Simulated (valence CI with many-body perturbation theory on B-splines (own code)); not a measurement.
Results of a calculation; reference values are marked as such.
# Hyperfine factors and g values of Fl65+

Method: relativistic CI+MBPT: three valence electrons over a frozen Dirac-Fock core [Kr] 4d10, a basis of 7 s, 7 p, 7 d, 7 f, 4 g, 2 h functions for each j, with the one-electron correlation potential Σ1, the two-electron term Σ2, the three-electron term Σ3, Breit, model QED; selected CI, second order for the rest, scaled by the run's own slope (own B-spline code, finite nucleus).

No measured spectrum was set against this ion. As an estimate, large intervals hold to a few tenths of a per cent, small ones and those within an open d or f shell to about a per cent. The list stops below the first excitations out of the core. Only levels of the ground parity were solved; by the run's estimate the other parity begins above the list, which can be wrong where configurations are misplaced. The start configuration was taken from a lighter ion of the sequence.

A/g_I is the dipole constant over the nuclear g factor μ/I (μ in nuclear magnetons, uniformly magnetised nucleus), B/Q the quadrupole constant per barn. Both hold the static response of the core; the bare values leave it out. Large factors of s and p1/2 electrons are usually good to 5 to 10 %; those of open d and f shells near neutrality can be off by tens of per cent, and small factors of p3/2, d and f electrons come from cancelling terms and can be off by a factor of two or in sign, in half-filled shells by more. B is blank for J = 1/2, where it vanishes, and for nearly pure S terms. Energies count from the lowest level.

Levels are named by their leading jj configuration (3d3/2^4 stands for four electrons in 3d with j = 3/2), which in mixed levels can hold well under half, so a name can repeat and another be missing. Letters in brackets count levels of one name in rising energy.

```csv
Level,E (cm⁻¹),g,A/g_I (MHz),A/g_I bare,B/Q (MHz/b),B/Q bare
(4f5/2^3) J=9/2,0,0.822,31900,31700,2260,2040
(4f5/2^3) J=3/2,85192,0.817,32100,31800,-1190,-1070
(4f5/2^3) J=5/2,141590,0.818,32000,31700,1380,1260
(4f5/2^2 4f7/2) J=11/2 [a],377870,0.975,23700,24400,10600,9200
(4f5/2^2 4f7/2) J=9/2 [a],419490,0.982,23800,24700,-9980,-8950
(4f5/2^2 4f7/2) J=13/2,452440,0.984,23700,24500,39600,35000
(4f5/2^2 4f7/2) J=5/2 [a],454390,1.000,22100,22900,-21800,-19500
(4f5/2^2 4f7/2) J=7/2 [a],457670,0.976,24100,24900,-25000,-22300
(4f5/2^2 4f7/2) J=3/2 [a],457860,1.222,11100,13300,-13400,-12300
(4f5/2^2 4f7/2) J=15/2,489600,0.996,23300,24300,67100,59200
(4f5/2^2 4f7/2) J=7/2 [b],499620,1.063,18700,19800,10100,8590
(4f5/2^2 4f7/2) J=5/2 [b],520260,1.066,19200,20500,25700,23100
(4f5/2^2 4f7/2) J=1/2,520910,0.205,69200,66300,,
(4f5/2^2 4f7/2) J=3/2 [b],521640,1.026,21800,23000,8260,7560
(4f5/2^2 4f7/2) J=11/2 [b],523400,1.023,21400,22400,25900,22400
(4f5/2^2 4f7/2) J=9/2 [b],560800,1.042,20200,21300,30400,26700
(4f5/2^2 4f7/2) J=7/2 [c],695440,1.162,14400,16400,64400,56900
(4f5/2 4f7/2^2) J=13/2 [a],786370,1.058,18800,19900,22300,19400
(4f5/2 4f7/2^2) J=9/2 [a],832600,1.063,19400,20600,-16000,-14000
(4f5/2 4f7/2^2) J=15/2,843690,1.069,18800,20000,45400,39700
(4f5/2 4f7/2^2) J=11/2 [a],844870,1.097,16700,18000,3130,2210
(4f5/2 4f7/2^2) J=7/2 [a],848510,1.072,18100,19200,-24400,-21700
(4f5/2 4f7/2^2) J=3/2 [a],860970,1.295,5220,7450,-4440,-3710
(4f5/2 4f7/2^2) J=9/2 [b],886550,1.114,15500,16800,15000,13100
(4f5/2 4f7/2^2) J=5/2 [a],886870,1.160,13600,15400,-26900,-23900
(4f5/2 4f7/2^2) J=1/2,908220,0.433,54200,52000,,
(4f5/2 4f7/2^2) J=11/2 [b],909470,1.067,19200,20600,8580,7520
(4f5/2 4f7/2^2) J=13/2 [b],912460,1.042,20300,21400,32400,28900
(4f5/2 4f7/2^2) J=17/2,921390,1.047,19800,20900,85100,75300
(4f5/2 4f7/2^2) J=3/2 [b],933020,0.993,23000,23800,21600,18800
(4f5/2 4f7/2^2) J=5/2 [b],946880,0.958,25700,26500,-2030,-1460
(4f5/2 4f7/2^2) J=7/2 [b],961600,1.223,8260,9850,54500,48100
(4f5/2 4f7/2^2) J=9/2 [c],996400,1.047,20600,21900,15100,13600
(4f5/2 4f7/2^2) J=7/2 [c],1029700,1.024,22300,23600,17200,15300
(4f5/2 4f7/2^2) J=5/2 [c],1133600,0.931,27900,28800,56100,49600
(4f7/2^3) J=15/2,1216800,1.108,15600,16800,34800,30500
(4f7/2^3) J=9/2,1258500,1.122,15300,16700,-18100,-15700
(4f7/2^3) J=11/2,1287200,1.123,15200,16700,5950,5260
(4f7/2^3) J=3/2,1294600,1.111,15500,16700,-25800,-22500
(4f7/2^3) J=5/2,1382000,1.071,17000,17800,43100,37700
```

The run behind this took 36 s of wall time on one thread of Intel Xeon at 2.3 GHz. The host was shared, so the time is rough.
